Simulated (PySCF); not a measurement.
A PySCF script (with the pyscf-properties extension) for the NMR shieldings of `C[S][Ti]([Cl])([Cl])[S]C`, C2H6Cl2S2Ti, on a PBE0-D3(BJ)/def2-SVP geometry:

```python
import basis_set_exchange as bse
import numpy as np
from pyscf import gto, dft
from pyscf.prop import nmr

atoms = """
Ti    0.070665   -0.160389    0.078427
S     0.124635    0.042601    2.301692
C    -1.677678    0.254110    2.551602
H    -2.001710    1.229997    2.166117
H    -1.856787    0.206919    3.634207
H    -2.238408   -0.553643    2.060824
S     2.184344   -0.219666   -0.638112
C     1.871174   -0.127715   -2.439365
H     1.274670   -0.987360   -2.773414
H     2.851830   -0.152005   -2.933377
H     1.356819    0.810164   -2.689096
Cl   -0.908187    1.580583   -0.811685
Cl   -1.020737   -1.975725   -0.485610
"""
names = {"Ti": "pcSseg-2", "S": "pcSseg-1", "C": "pcSseg-1", "H": "pcSseg-1", "Cl": "pcSseg-1"}
basis = {el: gto.basis.parse(bse.get_basis(n, elements=[el], fmt="nwchem")) for el, n in names.items()}
mol = gto.M(atom=atoms, basis=basis, charge=0, verbose=0)
mf = dft.RKS(mol, xc="B3LYP")
mf.grids.level = 2
mf.grids.alignment = dft.numint.BLKSIZE   # the property module wants whole blocks of grid points
mf.conv_tol = 1e-9
mf.kernel()

calc = nmr.RKS(mf)   # GIAO
C = mf.mo_coeff
Co = C[:, mf.mo_occ > 0]
resp = mf.gen_response(singlet=True, hermi=2)
def vind(x):   # induced exchange potential for any number of trial vectors
    d = np.einsum("pi,xij,qj->xpq", C, 2 * x.reshape(-1, C.shape[1], Co.shape[1]), Co, optimize=True)
    return np.einsum("xpq,pi,qj->xij", resp(d - d.transpose(0, 2, 1)), C, Co, optimize=True).ravel()
mo1, _ = nmr.rhf.solve_mo1(calc, with_cphf=vind)
sigma = calc.kernel(mo1)
for i, s in enumerate(sigma):   # ppm
    w = np.linalg.eigvalsh((s + s.T) / 2)
    print("%2d %-2s iso %8.1f  s11 %8.1f  s22 %8.1f  s33 %8.1f" % (i, mol.atom_pure_symbol(i), w.mean(), *w))
```

Problem. What are the results?

Solution. 
```
 0 Ti iso  -1649.1  s11  -1934.9  s22  -1814.0  s33  -1198.2
 1 S  iso   -210.2  s11  -1399.3  s22    101.2  s33    667.5
 2 C  iso    153.1  s11    136.8  s22    156.4  s33    166.1
 3 H  iso     28.0  s11     24.1  s22     26.7  s33     33.3
 4 H  iso     28.8  s11     25.3  s22     26.9  s33     34.3
 5 H  iso     28.1  s11     23.4  s22     26.8  s33     34.2
 6 S  iso   -211.9  s11  -1406.8  s22     99.1  s33    672.0
 7 C  iso    151.3  s11    132.7  s22    157.4  s33    163.8
 8 H  iso     28.0  s11     23.9  s22     26.9  s33     33.4
 9 H  iso     28.9  s11     25.3  s22     26.8  s33     34.6
10 H  iso     27.9  s11     23.8  s22     26.5  s33     33.5
11 Cl iso    175.2  s11   -207.0  s22   -178.7  s33    911.3
12 Cl iso    223.2  s11   -169.9  s22    -76.4  s33    915.9
```

These numbers come from an equivalent density-fitted implementation of the same equations, which agrees with the script to about 0.01 ppm for H and up to a few tenths of a ppm for heavy atoms, so last digits may differ.

Size and cost of the density-fitted run: 233 basis functions, 120 s wall time on 1 thread of an Intel Xeon, shared host; peak memory 1.2 GiB.
